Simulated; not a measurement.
Reaction (cleavage of the B–Ga bond): `[CH3][Ga]([CH3])[BH]Cl` + NH₃ → `NBCl` + `[CH3][GaH][CH3]`

Computed with an electronic-structure code on PBE0-D4/def2-TZVP structures; ΔE is electronic, products minus reactants. CCSD(T)/CBS is the MP2 limit (def2-TZVPP, def2-QZVPP) plus CCSD(T) − MP2 in def2-TZVPP, frozen cores. This one scheme is used for every species. DFT in def2-TZVPP. B3LYP here is the variant with VWN-RPA as its local correlation; programs differ in this. For Ga outer-core shells are correlated without core-valence functions, which leaves a few kJ/mol of doubt a bond. Scalar relativity is left out up to krypton. One conformer a species, not always the lowest.

```tsv
level	ΔE (kcal/mol)	difference from CCSD(T)/CBS
B3LYP-D4	-37.3	-1.9
CAM-B3LYP-D4	-39.2	-3.8
ωB97X-V	-37.5	-2.1
PBE-QIDH	-37.6	-2.2
BLYP	-37.2	-1.8
r2SCANh	-38.0	-2.6
BHLYP	-39.7	-4.3
CAM-B3LYP	-39.9	-4.5
SCS-MP2/def2-TZVPP	-37.2	-1.8
MP2/CBS(def2)	-36.5	-1.1
CCSD(T)/CBS	-35.4	0
```

Largest T1 diagnostic among the species: 0.012.

Leaving LDA and LC-ωPBE aside and taking each functional with its dispersion term where it has one, the values, not all of them listed here, spread over 4.2 kcal/mol, from B97M-V to revPBE-D4. LDA lies −3.6 kcal/mol from PBE without D4. From PBE to PBE0 (25 % exact exchange), in def2-TZVPP and without D4, ΔE moves by −1.1 kcal/mol.

CCSD(T)/CBS has its own doubt, a few kJ/mol and more with outer-core shells, so smaller differences from it don't rank the levels.

Wall-clock times of runs on species here (4 to 12 atoms): revPBE-D4/def2-TZVPP single point (4 runs), 0.56 to 2.7 s each; PBE0-D4/def2-TZVP vibrational analysis (4 runs), 7.5 s to 3.9 min each. They ran on 2 to 4 threads of AMD EPYC 7R13 (where recorded). Some hosts were shared, so the times are rough. The program was a development build.
